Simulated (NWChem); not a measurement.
Molecule: InH2OCl2F; SMILES of its parts O.[F][In]([Cl])[Cl]

```xyz
7

In     0.0738     0.0774     0.1177
F      1.7648     0.0877     1.1582
Cl    -1.0131     2.1040    -0.2023
Cl    -0.9844    -1.9960    -0.0459
O      1.7559    -0.1934    -1.4108
H      1.8104    -1.0668    -1.8222
H      2.4046    -0.1876    -0.6763
```
Atoms are numbered in this order, from 1.

Level: PBE0/def2-SVP with def2 effective core potentials on In (NWChem), optimised geometry, unscaled harmonic frequencies. def2 effective core potentials on In; no spin-orbit coupling.

```tsv
frequency (cm⁻¹)	IR intensity (km/mol)
73	3.7
88	9.6
91	1.1
118	17.0
173	79.3
312	15.7
343	74.1
360	18.5
402	54.6
552	226.8
579	53.7
749	145.1
1600	80.9
3644	141.8
3881	147.1
```

- zero-point energy: 18.5 kcal/mol
- thermal correction to the enthalpy at 298.15 K (with zero-point energy): 24.3 kcal/mol
- heat capacity Cv: 24.9 cal/(mol K)
- entropy at 298.15 K and 1 atm (symmetry number 1): 94.0 cal/(mol K)

Rigid rotor and harmonic oscillator; modes under 100 cm⁻¹ make the entropy uncertain.
